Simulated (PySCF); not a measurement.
PySCF input file for C5H8S, SMILES C#C[C@H](C)SC, ωB97X/def2-TZVP. Coordinates come from a r2SCAN-D4/def2-SVP optimisation. The structure was generated by enumeration; whether it is a known compound was not checked. The values are those of a single conformer.

```python
import numpy as np
from pyscf import gto, scf, dft, lo
from pyscf.data import radii
from pyscf.prop.polarizability import rks as pol

mol = gto.M(
    atom='''
    C    -1.36298946    2.18975097    0.03667791
    C    -1.06630424    1.03906673   -0.22121012
    C    -0.70059684   -0.34747185   -0.47488774
    C    -1.30950059   -1.31276615    0.54565154
    S     1.13392011   -0.53316941   -0.63682028
    C     1.68224509    0.08876555    0.97251788
    H    -1.63088525    3.20902860    0.24403273
    H    -1.04526906   -0.62383594   -1.48800926
    H    -2.40803008   -1.23064878    0.54024688
    H    -1.02336105   -2.34611809    0.30205994
    H    -0.96168442   -1.07959151    1.56302710
    H     1.30444429    1.10855536    1.14574706
    H     2.78029841    0.12050316    0.92795518
    H     1.38464181   -0.57125367    1.80156813
    ''',
    basis='def2-TZVP',
    charge=0,
    spin=0,
    max_memory=1600,
    verbose=4,
)
mf = dft.RKS(mol, xc='wb97x').density_fit(auxbasis='def2-universal-jkfit')
mf.grids.level = 3
mf.conv_tol = 1e-10
mf.max_cycle = 100
mf.kernel()
mf.analyze()

# [left out here: the lines that compute and print the populations, bond orders and multipoles]
```

It prints:

```
PySCF version 2.14.0

[INPUT] verbose = 4
[INPUT] num. atoms = 14
[INPUT] num. electrons = 54
[INPUT] charge = 0
[INPUT] spin (= nelec alpha-beta = 2S) = 0
[INPUT] symmetry False subgroup None
[INPUT] Mole.unit = angstrom
[INPUT] Symbol           X                Y                Z      unit          X                Y                Z       unit  Magmom
[INPUT]  1 C     -1.362989460000   2.189750970000   0.036677910000 AA   -2.575676790069   4.138029614301   0.069311204721 Bohr   0.0
[INPUT]  2 C     -1.066304240000   1.039066730000  -0.221210120000 AA   -2.015022979062   1.963551544847  -0.418026542782 Bohr   0.0
[INPUT]  3 C     -0.700596840000  -0.347471850000  -0.474887740000 AA   -1.323936151336  -0.656626632496  -0.897407768514 Bohr   0.0
[INPUT]  4 C     -1.309500590000  -1.312766150000   0.545651540000 AA   -2.474597475056  -2.480768489100   1.031131970047 Bohr   0.0
[INPUT]  5 S      1.133920110000  -0.533169410000  -0.636820280000 AA    2.142798455037  -1.007544162896  -1.203415919769 Bohr   0.0
[INPUT]  6 C      1.682245090000   0.088765550000   0.972517880000 AA    3.178982494494   0.167742578796   1.837792444443 Bohr   0.0
[INPUT]  7 H     -1.630885250000   3.209028600000   0.244032730000 AA   -3.081926463093   6.064185179896   0.461155025130 Bohr   0.0
[INPUT]  8 H     -1.045269060000  -0.623835940000  -1.488009260000 AA   -1.975272249882  -1.178879073261  -2.811929972217 Bohr   0.0
[INPUT]  9 H     -2.408030080000  -1.230648780000   0.540246880000 AA   -4.550517350914  -2.325589149730   1.020918642851 Bohr   0.0
[INPUT] 10 H     -1.023361050000  -2.346118090000   0.302059940000 AA   -1.933872111047  -4.433520645988   0.570810559803 Bohr   0.0
[INPUT] 11 H     -0.961684420000  -1.079591510000   1.563027100000 AA   -1.817320172061  -2.040132280306   2.953693144273 Bohr   0.0
[INPUT] 12 H      1.304444290000   1.108555360000   1.145747060000 AA    2.465042452853   2.094866024319   2.165148151426 Bohr   0.0
[...]
MO #239 energy= 22.5971833637227   occ= 0
MO #240 energy= 23.5364835636541   occ= 0
 ** Mulliken pop on meta-lowdin orthogonal AOs  **
 ** Mulliken pop  **
pop of  0 C 1s            1.99991
pop of  0 C 2s            1.00440
pop of  0 C 3s            0.00495
pop of  0 C 4s            0.00062
pop of  0 C 5s            0.00017
pop of  0 C 2px           1.03080
pop of  0 C 2py           1.13195
pop of  0 C 2pz           1.03308
pop of  0 C 3px           0.00139
pop of  0 C 3py           0.00439
pop of  0 C 3pz           0.00119
pop of  0 C 4px           0.00075
pop of  0 C 4py           0.00161
pop of  0 C 4pz           0.00067
pop of  0 C 3dxy          0.00090
pop of  0 C 3dyz          0.00080
pop of  0 C 3dz^2         0.00065
pop of  0 C 3dxz          0.00007
pop of  0 C 3dx2-y2       0.00174
pop of  0 C 4dxy          0.00020
pop of  0 C 4dyz          0.00020
pop of  0 C 4dz^2         0.00006
pop of  0 C 4dxz          0.00003
pop of  0 C 4dx2-y2       0.00012
pop of  0 C 4f-3          0.00104
pop of  0 C 4f-2          0.00017
pop of  0 C 4f-1          0.00075
pop of  0 C 4f+0          0.00033
pop of  0 C 4f+1          0.00006
pop of  0 C 4f+2          0.00046
pop of  0 C 4f+3          0.00098
pop of  1 C 1s            1.99991
pop of  1 C 2s            0.96295
pop of  1 C 3s            0.00487
pop of  1 C 4s            0.00067
pop of  1 C 5s            0.00022
pop of  1 C 2px           0.99055
pop of  1 C 2py           1.07058
pop of  1 C 2pz           0.98526
pop of  1 C 3px           0.00229
pop of  1 C 3py           0.00380
pop of  1 C 3pz           0.00232
pop of  1 C 4px           0.00048
pop of  1 C 4py           0.00092
pop of  1 C 4pz           0.00046
pop of  1 C 3dxy          0.00093
pop of  1 C 3dyz          0.00082
pop of  1 C 3dz^2         0.00082
pop of  1 C 3dxz          0.00021
pop of  1 C 3dx2-y2       0.00169
pop of  1 C 4dxy          0.00033
pop of  1 C 4dyz          0.00036
pop of  1 C 4dz^2         0.00006
pop of  1 C 4dxz          0.00008
pop of  1 C 4dx2-y2       0.00017
pop of  1 C 4f-3          0.00102
pop of  1 C 4f-2          0.00018
pop of  1 C 4f-1          0.00072
pop of  1 C 4f+0          0.00030
pop of  1 C 4f+1          0.00008
pop of  1 C 4f+2          0.00045
pop of  1 C 4f+3          0.00093
pop of  2 C 1s            1.99992
pop of  2 C 2s            0.99735
pop of  2 C 3s            0.00221
pop of  2 C 4s            0.00182
pop of  2 C 5s            0.00016
pop of  2 C 2px           0.99132
pop of  2 C 2py           1.00409
pop of  2 C 2pz           1.10384
pop of  2 C 3px           0.00189
pop of  2 C 3py           0.00283
pop of  2 C 3pz           0.00197
pop of  2 C 4px           0.00129
pop of  2 C 4py           0.00105
pop of  2 C 4pz           0.00060
pop of  2 C 3dxy          0.00153
pop of  2 C 3dyz          0.00091
pop of  2 C 3dz^2         0.00200
pop of  2 C 3dxz          0.00090
pop of  2 C 3dx2-y2       0.00271
pop of  2 C 4dxy          0.00018
pop of  2 C 4dyz          0.00013
pop of  2 C 4dz^2         0.00020
pop of  2 C 4dxz          0.00023
pop of  2 C 4dx2-y2       0.00018
pop of  2 C 4f-3          0.00021
pop of  2 C 4f-2          0.00006
pop of  2 C 4f-1          0.00043
pop of  2 C 4f+0          0.00024
pop of  2 C 4f+1          0.00049
pop of  2 C 4f+2          0.00016
pop of  2 C 4f+3          0.00052
pop of  3 C 1s            1.99991
pop of  3 C 2s            1.02680
pop of  3 C 3s            0.00186
pop of  3 C 4s            0.00080
pop of  3 C 5s            0.00004
pop of  3 C 2px           1.11323
pop of  3 C 2py           1.08023
pop of  3 C 2pz           1.07868
pop of  3 C 3px           0.00234
pop of  3 C 3py           0.00245
pop of  3 C 3pz           0.00257
pop of  3 C 4px           0.00032
pop of  3 C 4py           0.00021
pop of  3 C 4pz           0.00022
pop of  3 C 3dxy          0.00071
pop of  3 C 3dyz          0.00112
pop of  3 C 3dz^2         0.00095
pop of  3 C 3dxz          0.00068
pop of  3 C 3dx2-y2       0.00146
pop of  3 C 4dxy          0.00006
pop of  3 C 4dyz          0.00005
pop of  3 C 4dz^2         0.00038
pop of  3 C 4dxz          0.00011
pop of  3 C 4dx2-y2       0.00035
pop of  3 C 4f-3          0.00016
pop of  3 C 4f-2          0.00002
pop of  3 C 4f-1          0.00032
pop of  3 C 4f+0          0.00030
pop of  3 C 4f+1          0.00044
pop of  3 C 4f+2          0.00013
pop of  3 C 4f+3          0.00061
pop of  4 S 1s            1.99999
pop of  4 S 2s            1.99971
pop of  4 S 3s            1.71384
pop of  4 S 4s            0.00333
pop of  4 S 5s            0.00017
pop of  4 S 2px           1.99985
pop of  4 S 2py           1.99993
pop of  4 S 2pz           1.99988
pop of  4 S 3px           1.02618
pop of  4 S 3py           1.84771
pop of  4 S 3pz           1.31672
pop of  4 S 4px           0.00571
pop of  4 S 4py           0.00389
pop of  4 S 4pz           0.00384
pop of  4 S 5px           0.00081
pop of  4 S 5py           0.00033
pop of  4 S 5pz           0.00048
pop of  4 S 6px           0.00004
pop of  4 S 6py           0.00017
pop of  4 S 6pz           0.00009
pop of  4 S 3dxy          0.00165
pop of  4 S 3dyz          0.00455
pop of  4 S 3dz^2         0.00775
pop of  4 S 3dxz          0.00395
pop of  4 S 3dx2-y2       0.00741
pop of  4 S 4dxy          0.00044
pop of  4 S 4dyz          0.00020
pop of  4 S 4dz^2         0.00054
pop of  4 S 4dxz          0.00058
pop of  4 S 4dx2-y2       0.00030
pop of  4 S 4f-3          0.00028
pop of  4 S 4f-2          0.00011
pop of  4 S 4f-1          0.00022
pop of  4 S 4f+0          0.00008
pop of  4 S 4f+1          0.00023
pop of  4 S 4f+2          0.00022
pop of  4 S 4f+3          0.00028
pop of  5 C 1s            1.99991
pop of  5 C 2s            1.06228
pop of  5 C 3s            0.00230
pop of  5 C 4s            0.00163
pop of  5 C 5s            0.00007
pop of  5 C 2px           1.14152
pop of  5 C 2py           1.13743
pop of  5 C 2pz           1.03142
pop of  5 C 3px           0.00155
pop of  5 C 3py           0.00182
pop of  5 C 3pz           0.00230
pop of  5 C 4px           0.00032
pop of  5 C 4py           0.00044
pop of  5 C 4pz           0.00079
pop of  5 C 3dxy          0.00098
pop of  5 C 3dyz          0.00205
pop of  5 C 3dz^2         0.00215
pop of  5 C 3dxz          0.00113
pop of  5 C 3dx2-y2       0.00147
pop of  5 C 4dxy          0.00008
pop of  5 C 4dyz          0.00017
pop of  5 C 4dz^2         0.00020
pop of  5 C 4dxz          0.00012
pop of  5 C 4dx2-y2       0.00022
pop of  5 C 4f-3          0.00004
pop of  5 C 4f-2          0.00004
pop of  5 C 4f-1          0.00088
pop of  5 C 4f+0          0.00017
pop of  5 C 4f+1          0.00043
pop of  5 C 4f+2          0.00017
pop of  5 C 4f+3          0.00075
pop of  6 H 1s            0.81619
pop of  6 H 2s            0.00707
pop of  6 H 3s            0.00379
pop of  6 H 2px           0.00015
pop of  6 H 2py           0.00104
pop of  6 H 2pz           0.00012
pop of  7 H 1s            0.84876
pop of  7 H 2s            0.00467
pop of  7 H 3s            0.00259
pop of  7 H 2px           0.00015
pop of  7 H 2py           0.00016
pop of  7 H 2pz           0.00073
pop of  8 H 1s            0.87497
pop of  8 H 2s            0.00388
pop of  8 H 3s            0.00221
pop of  8 H 2px           0.00083
pop of  8 H 2py           0.00003
pop of  8 H 2pz           0.00003
pop of  9 H 1s            0.87365
pop of  9 H 2s            0.00413
pop of  9 H 3s            0.00226
pop of  9 H 2px           0.00008
pop of  9 H 2py           0.00076
pop of  9 H 2pz           0.00004
pop of  10 H 1s           0.88081
pop of  10 H 2s           0.00330
pop of  10 H 3s           0.00215
pop of  10 H 2px          0.00008
pop of  10 H 2py          0.00004
pop of  10 H 2pz          0.00078
pop of  11 H 1s           0.86476
pop of  11 H 2s           0.00397
pop of  11 H 3s           0.00252
pop of  11 H 2px          0.00019
pop of  11 H 2py          0.00078
pop of  11 H 2pz          0.00007
pop of  12 H 1s           0.85679
pop of  12 H 2s           0.00440
pop of  12 H 3s           0.00234
pop of  12 H 2px          0.00081
pop of  12 H 2py          0.00004
pop of  12 H 2pz          0.00002
pop of  13 H 1s           0.87673
pop of  13 H 2s           0.00375
pop of  13 H 3s           0.00232
pop of  13 H 2px          0.00011
pop of  13 H 2py          0.00038
pop of  13 H 2pz          0.00050
 [note: PySCF takes these on meta-Lowdin orbitals]
 ** Mulliken atomic charges  **
charge of    0C =     -0.22444
charge of    1C =     -0.03439
charge of    2C =     -0.12142
charge of    3C =     -0.31748
charge of    4S =      0.04854
charge of    5C =     -0.39482
charge of    6H =      0.17163
charge of    7H =      0.14293
charge of    8H =      0.11805
charge of    9H =      0.11907
charge of   10H =      0.11282
charge of   11H =      0.12770
charge of   12H =      0.13560
charge of   13H =      0.11621
Dipole moment(X, Y, Z, Debye): -0.60271,  0.03720,  1.25073
Mulliken charges [-0.0243 -0.2841 -0.0239 -0.3668 -0.0814 -0.376   0.2137  0.1375  0.1306
  0.1379  0.1184  0.1453  0.1451  0.1281] spin [0. 0. 0. 0. 0. 0. 0. 0. 0. 0. 0. 0. 0. 0.]
lowdin charges [-0.1038 -0.1289 -0.4508 -0.2908  0.4867 -0.5164  0.1304  0.1638  0.1283
  0.1255  0.1236  0.1129  0.116   0.1035] spin [0. 0. 0. 0. 0. 0. 0. 0. 0. 0. 0. 0. 0. 0.]
meta_lowdin charges [-0.2244 -0.0344 -0.1214 -0.3175  0.0485 -0.3948  0.1716  0.1429  0.1181
  0.1191  0.1128  0.1277  0.1356  0.1162] spin [0. 0. 0. 0. 0. 0. 0. 0. 0. 0. 0. 0. 0. 0.]
IAO charges [-0.251  -0.0274 -0.1857 -0.4004  0.0933 -0.5015  0.2003  0.1734  0.147
  0.1483  0.1404  0.1553  0.1647  0.1432] spin [0. 0. 0. 0. 0. 0. 0. 0. 0. 0. 0. 0. 0. 0.]
bond order C1-C2: Mayer 2.816, Wiberg (Lowdin) 2.948
bond order C1-C3: Mayer -0.034, Wiberg (Lowdin) 0.257
bond order C2-C3: Mayer 1.105, Wiberg (Lowdin) 1.270
bond order C2-C4: Mayer -0.033, Wiberg (Lowdin) 0.167
bond order C3-C4: Mayer 0.971, Wiberg (Lowdin) 1.242
bond order C2-S5: Mayer 0.016, Wiberg (Lowdin) 0.153
bond order C3-S5: Mayer 1.000, Wiberg (Lowdin) 1.294
bond order C4-S5: Mayer 0.019, Wiberg (Lowdin) 0.124
bond order C3-C6: Mayer 0.003, Wiberg (Lowdin) 0.118
bond order S5-C6: Mayer 1.077, Wiberg (Lowdin) 1.463
bond order C1-H7: Mayer 0.910, Wiberg (Lowdin) 0.917
bond order C2-H7: Mayer 0.049, Wiberg (Lowdin) 0.124
bond order C3-H8: Mayer 0.957, Wiberg (Lowdin) 0.796
bond order C4-H9: Mayer 0.970, Wiberg (Lowdin) 0.897
bond order C4-H10: Mayer 0.978, Wiberg (Lowdin) 0.901
bond order C4-H11: Mayer 0.971, Wiberg (Lowdin) 0.900
bond order C6-H12: Mayer 0.959, Wiberg (Lowdin) 0.931
bond order C6-H13: Mayer 0.963, Wiberg (Lowdin) 0.932
bond order C6-H14: Mayer 0.965, Wiberg (Lowdin) 0.941
dipole / D [-0.6027  0.0372  1.2507] traceless quadrupole (Buckingham) / D A [[-0.2936  1.0947  4.0749]
 [ 1.0947  2.5809  1.8467]
 [ 4.0749  1.8467 -2.2874]]
ESP charges [-0.4112 -0.0895  0.2523 -0.5453 -0.227  -0.4119  0.305   0.1278  0.1605
  0.1408  0.1901  0.1624  0.206   0.14  ]
Isotropic polarizability 76.2148083904
Polarizability anisotropy 17.0069798005
```

The run converged. The polarizabilities are in bohr³. The printed anisotropy is formed from the diagonal elements of the tensor only (80.20, 83.41, 65.03), so it depends on the axes; it leaves out the off-diagonal elements (xy −7.29, xz 1.24, yz 4.80), and the true, rotationally invariant anisotropy is larger.

Cost: around 2.0 core-minutes (rough).
